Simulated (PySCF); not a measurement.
Extrapolating along a basis family

System: H₂Cl₂S₂Si (SMILES S[Si](S)(Cl)Cl), singlet, geometry from GFN2-xTB. Level: PySCF with DF-HF/cc-pV(D+d)Z. Sums are taken with unrounded values, so a last digit can differ.

PySCF was given this input:
```python
from pyscf import gto, scf

mol = gto.Mole()
mol.atom = '''
    S    -0.14531803    1.88721650   -0.97315369
    Si   -0.04840659   -0.03890473    0.00742708
    S     1.96715216   -0.42299524    0.69362738
    Cl   -0.62426847   -1.39507744   -1.36170540
    Cl   -1.21650610   -0.08436639    1.64413777
    H     0.27753454    2.59740293    0.06417464
    H     2.54397939   -0.32973179   -0.49708308
'''
mol.basis = 'cc-pv(d+d)z'
mol.verbose = 4
mol.max_memory = 1800
mol.build()

mf = scf.RHF(mol)
mf = mf.density_fit(auxbasis='def2-universal-jkfit')
mf.kernel()
```

The same job in three bases:

| basis | X | SCF energy (Eh) |
|---|---|---|
| cc-pV(D+d)Z | 2 | -2004.352799 |
| cc-pV(T+d)Z | 3 | -2004.432090 |
| cc-pV(Q+d)Z | 4 | -2004.449465 |

Problem. Estimate the basis-set limit.

Solution. For E(X) = E∞ + A exp(-bX) three points give E∞ = E3 - (E3 - E2)²/(E1 + E3 - 2 E2) = -2004.449465 - (-0.017374)²/(0.061917) = -2004.45434 Eh, so the largest basis still lies 4.9 mEh above this estimate. The second step gains 0.22 of the first. The exponential form is used since the steps shrink steadily here. These limits are estimates from the fitted forms, not computed values.
